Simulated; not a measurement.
Reactions of CH7F2NOSi2 (`CN([SiH2]O)[SiH](F)F`).

Gas-phase electronic energies from the program, PBE0-D4/def2-TZVP geometries. CCSD(T)/CBS is the MP2 limit (def2-TZVPP, def2-QZVPP) plus CCSD(T) − MP2 in def2-TZVPP, frozen cores. This one scheme is used for every species. DFT in def2-TZVPP. For Ge outer-core shells are correlated without core-valence functions, which leaves a few kJ/mol of doubt a bond. Scalar relativity is left out up to krypton. Each species was taken in one conformer, which may not be the lowest.

| reaction | ωB97X-V (kJ/mol) | CCSD(T)/CBS(def2) (kJ/mol) |
| --- | --- | --- |
| `CN([SiH2]O)[SiH](F)F` + `[SiH3]S` → `F[SiH](F)S[SiH3]` + `CN[SiH2]O` | 15 | 17 |
| `CN([SiH2]O)[SiH](F)F` + `CC(=O)[SiH3]` → `O=C([SiH3])[SiH](F)F` + `CN(C)[SiH2]O` | 164 | 169 |
| `CN([SiH2]O)[SiH](F)F` + HCl → `F[SiH](F)Cl` + `CN[SiH2]O` | -20 | -17 |
| `CN([SiH2]O)[SiH](F)F` + `F[SiH2][SiH2]F` → `F[SiH2][SiH](F)F` + `CN([SiH2]O)[SiH2]F` | 11 | 12 |
| `CN([SiH2]O)[SiH](F)F` + `N[SiH](Cl)Cl` → `F[SiH](F)N[SiH](Cl)Cl` + `CN[SiH2]O` | 6 | 6 |
| `CN([SiH2]O)[SiH](F)F` + `OC(Cl)Cl` → `CN([SiH2]O)[SiH2]F` + `OC(F)(Cl)Cl` | 213 | 228 |
| `CN([SiH2]O)[SiH](F)F` + `[SH][GeH3]` → `F[SiH](F)[S][GeH3]` + `CN[SiH2]O` | 12 | 14 |
| `CN([SiH2]O)[SiH](F)F` + `O[SiH2]F` → `F[SiH2]O[SiH](F)F` + `CN[SiH2]O` | -51 | -52 |

Largest T1 diagnostic: 0.015, for `CC(=O)[SiH3]`.

Wall times of runs on species here: PBE0-D4/def2-TZVP vibrational analysis (14 runs), 1.5 s to 4 min each. They ran on 2 to 4 threads of various AMD EPYC, Arm Neoverse and Intel Xeon processors (where recorded), plus one NVIDIA H100 GPU for one of the runs. Some shared hosts and GPUs; development build.
